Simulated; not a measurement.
The numbers below are computed, except where a source is named.
Kinetic energies: the exact non-interacting value of the Kohn-Sham orbitals and orbital-free approximations, in hartree. Species: Be [He] 2s2; P4+ [Ne] 3s1; Rn [Rn]; Rf2+ [Rn] 5f14 7s2; Kr32+ [He] 2s2. Level of theory: non-relativistic Kohn-Sham, exchange-only PBE, spin-polarised, spherical densities, point nucleus (a radial shooting solver on a logarithmic mesh with Libxc functionals). Every spin shell is full or empty, so the densities are truly spherical. Functionals are evaluated on that one density, not self-consistently.

functional           Be      P4+       Rn     Rf2+    Kr32+
exact           14.5450  336.600  21865.3  34334.1  1563.99
Thomas-Fermi     13.053   311.67    20882    32882   1388.3
von Weizsacker   13.603   211.71   7553.0    11124   1352.6
TF + vW          26.657   523.38    28436    44006   2740.9
TF + vW/9        14.565   335.19    21722    34118   1538.6
TF + vW/5        15.774   354.01    22393    35107   1658.9
APBEK            14.561   337.81    21879    34353   1540.2
revAPBEK         14.681   339.10    21907    34394   1551.7
Thakkar          14.595   336.79    21694    34046   1542.0
Pearson          13.935   331.18    21690    34075   1477.8
LKT              22.438   444.88    25253    39288   2313.0
PG1              21.357   424.84    24504    38186   2202.9
Ernzerhof        14.868   337.70    21766    34180   1568.4

Cost: 5 timed runs behind this needed 0.11 to 0.48 s of wall time each (median 0.16 s), on one thread (processor not recorded).
